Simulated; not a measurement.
The numbers below are computed, except where a source is named.
Ionisation of neutral polonium, [Hg] 6p4, to Po+, [Hg] 6p3, under several functionals. Scalar-relativistic Kohn-Sham, spin-unpolarised, spherical densities, finite nucleus; a radial shooting solver on a logarithmic mesh with Libxc functionals.

| functional | E(Po) (hartree) | Exc (hartree) | IE (eV) | -e(HOMO) (eV) | <r> HOMO (bohr) | IE error (eV) |
|---|---|---|---|---|---|---|
| revPBE | -22185.8701 | -403.1323 | 9.153 | 5.570 | 2.821 | +0.735 |
| exchange-only PBE | -22180.2994 | -397.4867 | 8.361 | 4.829 | 2.885 | -0.057 |
| BP86 | -22187.8573 | -405.1033 | 9.358 | 5.760 | 2.817 | +0.940 |
| MS2 meta-GGA | -22184.9245 | -401.3151 | 9.232 | 5.656 | 2.816 | +0.814 |
| XLYP | -22187.6855 | -404.9090 | 9.103 | 5.506 | 2.841 | +0.685 |
| LDA (Slater exchange, Perdew-Zunger correlation) | -22173.7696 | -391.0825 | 9.435 | 5.818 | 2.813 | +1.017 |
| SCAN | -22188.8490 | -404.3210 | 9.387 | 5.808 | 2.803 | +0.969 |
| exchange-only B88 | -22181.9730 | -399.1613 | 8.361 | 4.818 | 2.870 | -0.057 |
| BLYP | -22186.5413 | -403.7686 | 9.083 | 5.484 | 2.836 | +0.664 |
| exchange-only LDA | -22164.9270 | -382.1519 | 8.304 | 4.754 | 2.862 | -0.114 |

NIST Atomic Spectra Database: 8.418 eV (measured). Closest: exchange-only B88. The Delta-SCF values span 1.13 eV, the total energies 23.92 hartree. The highest occupied level is 6p. Spin polarisation and multiplet splitting are left out, so open shells lie too high by an amount that depends on their filling. Spin-orbit splitting is averaged out at the scalar-relativistic level.

Beside tabulated values, note that spin-unpolarised runs miss the spin-polarisation part of the exchange energy of open shells, and scalar-relativistic runs lack spin-orbit coupling.

Cost: 20 timed runs behind this needed 0.17 to 0.23 s of wall time each (median 0.2 s), on one thread (processor not recorded).
